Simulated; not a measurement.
# Nudged elastic band run: AlClF₂H₄Si

Input:

```yaml
crystal:
  periodic: [false, false, false]
  atoms:
    - { symbol: Al, position_ang: [-0.928541, -0.260129, -0.195765] }
    - { symbol: Si, position_ang: [1.346513, 0.161846, -0.929687] }
    - { symbol: F, position_ang: [-1.714304, -1.676336, -0.547359] }
    - { symbol: F, position_ang: [-1.95163, 0.995557, 0.243301] }
    - { symbol: H, position_ang: [-1.59012, 0.480865, 2.263703] }
    - { symbol: Cl, position_ang: [-0.72076, -0.463681, 2.432155] }
    - { symbol: H, position_ang: [1.402863, 0.489806, -2.384489] }
    - { symbol: H, position_ang: [2.209013, -1.033377, -0.699268] }
    - { symbol: H, position_ang: [1.947168, 1.305451, -0.182793] }
basis:
  gaussian: { orbitals: "6-31G*" }
hamiltonian:
  xc: pbe0
neb:
  order_check: false
  images: 9
  f_tol: 0.05
  max_iterations: 19
  final_atoms:
    - { symbol: Al, position_ang: [-1.46724729, -0.33620239, 0.56064325] }
    - { symbol: Si, position_ang: [1.28613436, 0.32340583, -0.58157944] }
    - { symbol: F, position_ang: [-1.0826513, -1.37709971, -0.6702642] }
    - { symbol: F, position_ang: [-2.50164414, 0.90120186, 0.22683849] }
    - { symbol: H, position_ang: [0.17104619, 0.64269306, 0.41108461] }
    - { symbol: Cl, position_ang: [-1.21833675, -0.97049942, 2.53684431] }
    - { symbol: H, position_ang: [0.74151726, 0.4899245, -1.94493834] }
    - { symbol: H, position_ang: [1.77899401, -1.03707583, -0.28457324] }
    - { symbol: H, position_ang: [2.29238965, 1.36365409, -0.25425745] }
  initial_path:
    images:
      - { positions_ang: [[-0.928541, -0.260129, -0.195765], [1.346513, 0.161846, -0.929687], [-1.714304, -1.676336, -0.547359], [-1.95163, 0.995557, 0.243301], [-1.59012, 0.480865, 2.263703], [-0.72076, -0.463681, 2.432155], [1.402863, 0.489806, -2.384489], [2.209013, -1.033377, -0.699268], [1.947168, 1.305451, -0.182793]] }
      - { positions_ang: [[-1.02428397, -0.25603391, -0.14490631], [1.32041154, 0.17334931, -0.83482768], [-1.72769635, -1.68864027, -0.5379821], [-2.02491065, 1.00727202, 0.11870426], [-1.26551557, 0.38534025, 2.00761249], [-0.72068182, -0.40955453, 2.45886064], [1.30379325, 0.52365423, -2.27301802], [2.16574229, -1.03020479, -0.67231375], [1.97334329, 1.29481969, -0.12233153]] }
      - { positions_ang: [[-1.12002695, -0.25193883, -0.09404762], [1.29431007, 0.18485262, -0.73996836], [-1.7410887, -1.70094454, -0.52860519], [-2.0981913, 1.01898704, -0.00589247], [-0.94091115, 0.28981551, 1.75152197], [-0.72060364, -0.35542806, 2.48556628], [1.20472351, 0.55750245, -2.16154704], [2.12247158, -1.02703258, -0.64535951], [1.99951857, 1.28418838, -0.06187005]] }
      - { positions_ang: [[-1.21576992, -0.24784374, -0.04318892], [1.26820861, 0.19635593, -0.64510905], [-1.75448105, -1.71324882, -0.51922829], [-2.17147195, 1.03070206, -0.13048921], [-0.61630672, 0.19429076, 1.49543146], [-0.72052547, -0.30130159, 2.51227192], [1.10565376, 0.59135068, -2.05007607], [2.07920088, -1.02386036, -0.61840526], [2.02569386, 1.27355707, -0.00140858]] }
      - { positions_ang: [[-1.3115129, -0.24374866, 0.00766977], [1.24210715, 0.20785924, -0.55024973], [-1.76787339, -1.72555309, -0.50985138], [-2.2447526, 1.04241708, -0.25508595], [-0.2917023, 0.09876602, 1.23934094], [-0.72044729, -0.24717512, 2.53897756], [1.00658402, 0.62519891, -1.93860509], [2.03593017, -1.02068815, -0.59145102], [2.05186914, 1.26292576, 0.05905289]] }
      - { positions_ang: [[-1.40725587, -0.23965357, 0.05852846], [1.21600568, 0.21936255, -0.45539041], [-1.78126574, -1.73785736, -0.50047448], [-2.31803324, 1.0541321, -0.37968268], [0.03290213, 0.00324127, 0.98325043], [-0.72036911, -0.19304865, 2.5656832], [0.90751427, 0.65904713, -1.82713411], [1.99265946, -1.01751594, -0.56449677], [2.07804443, 1.25229445, 0.11951436]] }
      - { positions_ang: [[-1.41925416, -0.25896333, 0.15895142], [1.23003142, 0.24017121, -0.48062821], [-1.64154285, -1.66570583, -0.53443242], [-2.35475542, 1.02354606, -0.25837845], [0.06053094, 0.13113163, 0.86881727], [-0.81996264, -0.3485388, 2.55991542], [0.87431487, 0.62522261, -1.85069496], [1.94992637, -1.02142792, -0.50851207], [2.12091347, 1.27456638, 0.04476]] }
      - { positions_ang: [[-1.43125244, -0.2782731, 0.25937438], [1.24405715, 0.26097987, -0.50586602], [-1.50181996, -1.5935543, -0.56839037], [-2.3914776, 0.99296001, -0.13707421], [0.08815975, 0.25902199, 0.7543841], [-0.91955617, -0.50402896, 2.55414764], [0.84111547, 0.59139808, -1.8742558], [1.90719328, -1.0253399, -0.45252736], [2.16378251, 1.29683831, -0.02999436]] }
      - { positions_ang: [[-1.44325072, -0.29758286, 0.35979734], [1.25808289, 0.28178852, -0.53110382], [-1.36209708, -1.52140277, -0.60234831], [-2.42819978, 0.96237396, -0.01576998], [0.11578856, 0.38691234, 0.63995094], [-1.01914969, -0.65951911, 2.54837986], [0.80791607, 0.55757356, -1.89781665], [1.86446019, -1.02925188, -0.39654266], [2.20665156, 1.31911024, -0.10474872]] }
      - { positions_ang: [[-1.45524901, -0.31689262, 0.46022029], [1.27210862, 0.30259718, -0.55634163], [-1.22237419, -1.44925124, -0.63630626], [-2.46492196, 0.93178791, 0.10553426], [0.14341737, 0.5148027, 0.52551778], [-1.11874322, -0.81500926, 2.54261209], [0.77471667, 0.52374903, -1.92137749], [1.8217271, -1.03316385, -0.34055795], [2.2495206, 1.34138217, -0.17950309]] }
      - { positions_ang: [[-1.46724729, -0.33620239, 0.56064325], [1.28613436, 0.32340583, -0.58157944], [-1.0826513, -1.37709971, -0.6702642], [-2.50164414, 0.90120186, 0.22683849], [0.17104619, 0.64269306, 0.41108461], [-1.21833675, -0.97049942, 2.53684431], [0.74151726, 0.4899245, -1.94493834], [1.77899401, -1.03707583, -0.28457324], [2.29238965, 1.36365409, -0.25425745]] }
```

Launched with:

```bash
$ dft run input.yaml --threads 2 --pin off --max-ram 3072MiB --backend cpu --events-out ev --progress --plain --runs-dir out
```

Output, in part (warnings, iteration lines):

```
NEB end point (image 0): max|allowed force component| = 5.936e-3 eV/Å (the criterion of neb.relax_end_points is 1.000e-2)
NEB end point (image 10): max|allowed force component| = 1.827e-2 eV/Å (the criterion of neb.relax_end_points is 1.000e-2)
NEB iter   1: max|band force component| = 1.565e1 eV/Å  barrier→ = 3.3109 eV  barrier← = 4.7112 eV  Δτ_max = 0.2000 Å  (268 SCF iters)
NEB iter   2: max|band force component| = 4.957e0 eV/Å  barrier→ = 0.9180 eV  barrier← = 2.3182 eV  Δτ_max = 0.1964 Å  (268 SCF iters)
NEB iter   3: max|band force component| = 1.816e0 eV/Å  barrier→ = 0.7957 eV  barrier← = 2.1960 eV  Δτ_max = 0.2000 Å  (250 SCF iters)
NEB iter   4: max|band force component| = 1.274e0 eV/Å  barrier→ = 0.8508 eV  barrier← = 2.2511 eV  Δτ_max = 0.1981 Å  (249 SCF iters)
NEB iter   5: max|band force component| = 9.262e-1 eV/Å  barrier→ = 0.7006 eV  barrier← = 2.1009 eV  Δτ_max = 0.1985 Å  (238 SCF iters)
NEB iter   6: max|band force component| = 1.740e0 eV/Å  barrier→ = 0.6314 eV  barrier← = 2.0317 eV  Δτ_max = 0.0999 Å  (240 SCF iters)
NEB iter   7: max|band force component| = 7.136e-1 eV/Å  barrier→ = 0.5322 eV  barrier← = 1.9325 eV  Δτ_max = 0.1989 Å  (237 SCF iters)
NEB iter   8: max|band force component| = 8.705e-1 eV/Å  barrier→ = 0.5644 eV  barrier← = 1.9647 eV  CI = image 6  Δτ_max = 0.1435 Å  (239 SCF iters)
NEB iter   9: max|band force component| = 5.127e-1 eV/Å  barrier→ = 0.6426 eV  barrier← = 2.0428 eV  CI = image 6  Δτ_max = 0.1957 Å  (243 SCF iters)
NEB iter  10: max|band force component| = 4.124e-1 eV/Å  barrier→ = 0.6202 eV  barrier← = 2.0205 eV  CI = image 6  Δτ_max = 0.1120 Å  (240 SCF iters)
NEB iter  11: max|band force component| = 2.959e-1 eV/Å  barrier→ = 0.6158 eV  barrier← = 2.0160 eV  CI = image 6  Δτ_max = 0.2000 Å  (232 SCF iters)
NEB iter  12: max|band force component| = 3.301e0 eV/Å  barrier→ = 0.6130 eV  barrier← = 2.0132 eV  CI = image 6  Δτ_max = 0.1016 Å  (234 SCF iters)
NEB iter  13: max|band force component| = 6.627e-1 eV/Å  barrier→ = 0.6107 eV  barrier← = 2.0110 eV  CI = image 6  Δτ_max = 0.1935 Å  (236 SCF iters)
NEB iter  14: max|band force component| = 5.315e-1 eV/Å  barrier→ = 0.6103 eV  barrier← = 2.0106 eV  CI = image 6  Δτ_max = 0.1290 Å  (228 SCF iters)
NEB iter  15: max|band force component| = 1.997e-1 eV/Å  barrier→ = 0.6102 eV  barrier← = 2.0105 eV  CI = image 6  Δτ_max = 0.1039 Å  (221 SCF iters)
NEB iter  16: max|band force component| = 6.177e-1 eV/Å  barrier→ = 0.6101 eV  barrier← = 2.0103 eV  CI = image 6  Δτ_max = 0.0533 Å  (220 SCF iters)
NEB iter  17: max|band force component| = 2.215e-1 eV/Å  barrier→ = 0.6099 eV  barrier← = 2.0102 eV  CI = image 6  Δτ_max = 0.0494 Å  (210 SCF iters)
NEB iter  18: max|band force component| = 1.310e-1 eV/Å  barrier→ = 0.6097 eV  barrier← = 2.0099 eV  CI = image 6  Δτ_max = 0.0495 Å  (211 SCF iters)
NEB iter  19: max|band force component| = 2.779e-1 eV/Å  barrier→ = 0.6094 eV  barrier← = 2.0096 eV  CI = image 6  Δτ_max = 0.0247 Å  (213 SCF iters)
Error: NEB band did not converge after 19 iterations: max|band force component| = 2.78e-1 eV/Å (threshold 5.0e-2); raise `neb.max_iterations` in a new run, which can start from the last band evaluated (`neb.initial_path`, with `crystal.atoms` and `neb.final_atoms` set to its first and last images), …
```

It did not converge within its limit. The band didn't meet its force threshold, so its energies are provisional: the largest band force was still 0.28 eV/Å, and over the last iterations the top stayed at 0.61 eV. The orbitals stay closed-shell, which can raise the energy where a bond breaks towards radicals; this wasn't checked here.

Final band (atoms are numbered from 1 in the order of the input):

| image | path coordinate (Å) | energy (eV) | H5–Cl6 (Å) | Si2–H5 (Å) |
| --- | --- | --- | --- | --- |
| 0 | 0.00 | 0.00 | 1.29 | 4.35 |
| 1 | 0.63 | 0.03 | 1.29 | 4.21 |
| 2 | 1.26 | 0.07 | 1.29 | 3.98 |
| 3 | 1.90 | 0.08 | 1.29 | 3.59 |
| 4 | 2.53 | 0.10 | 1.29 | 3.13 |
| 5 | 3.16 | 0.29 | 1.30 | 2.52 |
| 6 | 3.79 | 0.61 | 1.48 | 2.05 |
| 7 | 4.52 | -0.75 | 2.17 | 1.57 |
| 8 | 5.26 | -1.34 | 2.77 | 1.51 |
| 9 | 5.99 | -1.39 | 2.94 | 1.52 |
| 10 | 6.72 | -1.40 | 3.01 | 1.53 |

The run took 17 min on 2 threads of Intel(R) Xeon(R) Platinum 8259CL CPU @ 2.50GHz (Skylake/Cascade Lake), on a shared host, peak memory 0.25 GiB.
